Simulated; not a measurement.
Born–Oppenheimer molecular dynamics of C2H5PSi (9 atoms, charge 0, multiplicity 1). It starts from a relaxed structure.

These are results of an electronic-structure code, UKS B3LYP/STO-3G, not measurements.

```
ensemble                      : NVE (velocity Verlet)
time step                     : 1 fs
steps asked                   : 119
starting velocities drawn for : 500 K
masses                        : H 10 u
seed                          : 407294
```

Frames 1 fs apart, positions in Å, forces in eV/Å.

Velocities at 80.0 fs (Å/ps):

```
C -2.15 -5.93 -1.53
C 2.42 4.80 3.21
Si -3.77 3.08 0.98
P 2.04 -1.21 0.57
H 3.95 0.73 -6.93
H -0.05 -0.17 1.44
H -2.79 -7.61 2.43
H -1.60 2.12 -6.50
H 4.42 1.38 3.02
```

```xyz
9
Properties=species:S:1:pos:R:3:forces:R:3 time_fs=80.0 energy_less_start_eV=0.245 T=231
C 1.416 0.871 -1.857 0.51 0.97 -1.11
C 0.990 0.695 -0.737 -0.58 -0.64 -0.20
Si 0.009 0.275 0.769 -0.20 0.72 -1.04
P -1.806 -0.948 0.306 0.39 0.21 -0.34
H 1.793 1.215 -2.855 -0.40 -0.70 1.37
H -0.444 1.554 1.220 -0.03 0.35 0.50
H 0.908 -0.298 1.700 0.44 -0.37 0.71
H -0.963 -1.866 -0.388 -0.49 -0.29 0.59
H -1.794 -1.580 1.582 0.34 -0.25 -0.48
9
Properties=species:S:1:pos:R:3:forces:R:3 time_fs=81.0 energy_less_start_eV=0.263 T=211
C 1.414 0.866 -1.859 0.57 1.06 -1.16
C 0.992 0.699 -0.734 -0.56 -0.65 -0.35
Si 0.005 0.279 0.769 0.03 0.55 -0.97
P -1.804 -0.949 0.307 0.30 0.24 -0.33
H 1.797 1.215 -2.861 -0.50 -0.80 1.59
H -0.444 1.555 1.222 -0.07 0.44 0.54
H 0.905 -0.306 1.702 0.33 -0.28 0.59
H -0.965 -1.864 -0.394 -0.45 -0.31 0.61
H -1.790 -1.578 1.585 0.35 -0.26 -0.52
9
Properties=species:S:1:pos:R:3:forces:R:3 time_fs=82.0 energy_less_start_eV=0.278 T=195
C 1.413 0.861 -1.862 0.53 1.09 -0.98
C 0.994 0.703 -0.731 -0.48 -0.63 -0.64
Si 0.001 0.282 0.770 0.26 0.38 -0.88
P -1.802 -0.950 0.307 0.21 0.27 -0.31
H 1.800 1.215 -2.866 -0.56 -0.86 1.71
H -0.445 1.555 1.224 -0.11 0.51 0.57
H 0.903 -0.314 1.706 0.21 -0.18 0.46
H -0.967 -1.862 -0.399 -0.41 -0.33 0.62
H -1.785 -1.577 1.587 0.35 -0.26 -0.55
9
Properties=species:S:1:pos:R:3:forces:R:3 time_fs=83.0 energy_less_start_eV=0.288 T=183
C 1.411 0.857 -1.866 0.43 1.08 -0.62
C 0.995 0.707 -0.729 -0.37 -0.59 -1.01
Si -0.003 0.285 0.770 0.48 0.20 -0.77
P -1.799 -0.951 0.308 0.10 0.31 -0.29
H 1.803 1.214 -2.869 -0.59 -0.88 1.74
H -0.445 1.556 1.226 -0.14 0.57 0.59
H 0.901 -0.323 1.710 0.07 -0.07 0.32
H -0.970 -1.861 -0.404 -0.36 -0.35 0.62
H -1.780 -1.577 1.589 0.36 -0.27 -0.57
9
Properties=species:S:1:pos:R:3:forces:R:3 time_fs=84.0 energy_less_start_eV=0.294 T=177
C 1.411 0.854 -1.870 0.29 1.03 -0.17
C 0.996 0.710 -0.728 -0.25 -0.54 -1.40
Si -0.006 0.289 0.770 0.70 0.04 -0.66
P -1.797 -0.952 0.308 0.00 0.35 -0.27
H 1.805 1.212 -2.871 -0.58 -0.87 1.69
H -0.445 1.557 1.230 -0.16 0.61 0.61
H 0.899 -0.331 1.714 -0.06 0.05 0.18
H -0.973 -1.860 -0.409 -0.31 -0.38 0.61
H -1.774 -1.576 1.591 0.36 -0.28 -0.59
9
Properties=species:S:1:pos:R:3:forces:R:3 time_fs=85.0 energy_less_start_eV=0.296 T=174
C 1.410 0.852 -1.874 0.14 0.96 0.29
C 0.997 0.712 -0.727 -0.15 -0.51 -1.71
Si -0.010 0.293 0.770 0.91 -0.10 -0.54
P -1.795 -0.953 0.308 -0.10 0.38 -0.25
H 1.806 1.209 -2.870 -0.55 -0.84 1.57
H -0.446 1.559 1.234 -0.17 0.63 0.61
H 0.897 -0.339 1.718 -0.18 0.16 0.03
H -0.976 -1.859 -0.413 -0.25 -0.40 0.60
H -1.768 -1.576 1.591 0.36 -0.29 -0.60
9
Properties=species:S:1:pos:R:3:forces:R:3 time_fs=86.0 energy_less_start_eV=0.294 T=177
C 1.410 0.851 -1.879 0.02 0.88 0.68
C 0.998 0.715 -0.728 -0.11 -0.49 -1.88
Si -0.013 0.296 0.769 1.09 -0.21 -0.44
P -1.792 -0.953 0.308 -0.20 0.42 -0.23
H 1.808 1.205 -2.869 -0.49 -0.78 1.40
H -0.446 1.562 1.238 -0.17 0.62 0.60
H 0.894 -0.347 1.722 -0.29 0.27 -0.10
H -0.980 -1.859 -0.416 -0.19 -0.43 0.58
H -1.762 -1.576 1.591 0.35 -0.29 -0.60
9
Properties=species:S:1:pos:R:3:forces:R:3 time_fs=87.0 energy_less_start_eV=0.286 T=185
C 1.410 0.850 -1.882 -0.07 0.81 0.94
C 0.999 0.716 -0.731 -0.14 -0.49 -1.87
Si -0.015 0.300 0.768 1.26 -0.29 -0.34
P -1.790 -0.954 0.308 -0.29 0.46 -0.22
H 1.808 1.201 -2.866 -0.41 -0.70 1.18
H -0.447 1.565 1.243 -0.16 0.59 0.57
H 0.892 -0.355 1.726 -0.39 0.37 -0.23
H -0.984 -1.859 -0.419 -0.14 -0.45 0.56
H -1.755 -1.576 1.591 0.35 -0.30 -0.60
9
Properties=species:S:1:pos:R:3:forces:R:3 time_fs=88.0 energy_less_start_eV=0.274 T=198
C 1.409 0.850 -1.885 -0.10 0.74 1.04
C 0.999 0.718 -0.735 -0.24 -0.51 -1.64
Si -0.017 0.303 0.768 1.40 -0.34 -0.27
P -1.788 -0.954 0.308 -0.38 0.49 -0.20
H 1.808 1.196 -2.861 -0.32 -0.62 0.94
H -0.448 1.569 1.249 -0.15 0.54 0.54
H 0.889 -0.362 1.730 -0.47 0.47 -0.35
H -0.988 -1.860 -0.421 -0.08 -0.47 0.53
H -1.748 -1.577 1.590 0.34 -0.30 -0.58
9
Properties=species:S:1:pos:R:3:forces:R:3 time_fs=89.0 energy_less_start_eV=0.260 T=214
C 1.409 0.851 -1.887 -0.07 0.69 0.98
C 0.999 0.719 -0.740 -0.41 -0.56 -1.22
Si -0.019 0.306 0.767 1.52 -0.35 -0.21
P -1.786 -0.955 0.308 -0.45 0.53 -0.19
H 1.808 1.190 -2.856 -0.22 -0.52 0.66
H -0.449 1.574 1.255 -0.12 0.46 0.49
H 0.886 -0.369 1.734 -0.54 0.55 -0.45
H -0.992 -1.861 -0.422 -0.03 -0.49 0.50
H -1.741 -1.578 1.588 0.33 -0.31 -0.57
9
Properties=species:S:1:pos:R:3:forces:R:3 time_fs=90.0 energy_less_start_eV=0.246 T=229
C 1.408 0.852 -1.888 0.00 0.65 0.78
C 1.000 0.719 -0.746 -0.64 -0.62 -0.63
Si -0.020 0.310 0.766 1.60 -0.34 -0.16
P -1.784 -0.955 0.308 -0.52 0.55 -0.18
H 1.808 1.184 -2.850 -0.11 -0.43 0.37
H -0.451 1.578 1.262 -0.08 0.36 0.43
H 0.882 -0.376 1.737 -0.58 0.63 -0.54
H -0.995 -1.862 -0.424 0.01 -0.49 0.47
H -1.733 -1.579 1.586 0.32 -0.31 -0.54
9
Properties=species:S:1:pos:R:3:forces:R:3 time_fs=91.0 energy_less_start_eV=0.236 T=241
C 1.408 0.854 -1.889 0.10 0.61 0.50
C 0.999 0.719 -0.753 -0.90 -0.69 0.04
Si -0.021 0.313 0.765 1.64 -0.30 -0.12
P -1.783 -0.955 0.307 -0.56 0.58 -0.17
H 1.808 1.177 -2.844 0.00 -0.32 0.07
H -0.452 1.584 1.269 -0.04 0.25 0.37
H 0.878 -0.382 1.740 -0.61 0.69 -0.61
H -0.999 -1.864 -0.424 0.06 -0.50 0.44
H -1.725 -1.581 1.583 0.30 -0.31 -0.51
```

Of the whole run (119 fs, mean temperature of the second half 262 K): The conserved energy stayed within 0.21 meV per atom of its start (net change 0.15 meV per atom), so the integration is sound. The temperature averaged 0.52 of the 500 K drawn at the start: a run that starts near a minimum puts about half its kinetic energy into the potential. A run of 0.12 ps of so small a system gives no equilibrium averages. Limits of this set-up: minimal basis.

The run took 11 min on 1 CPU thread of a shared host.
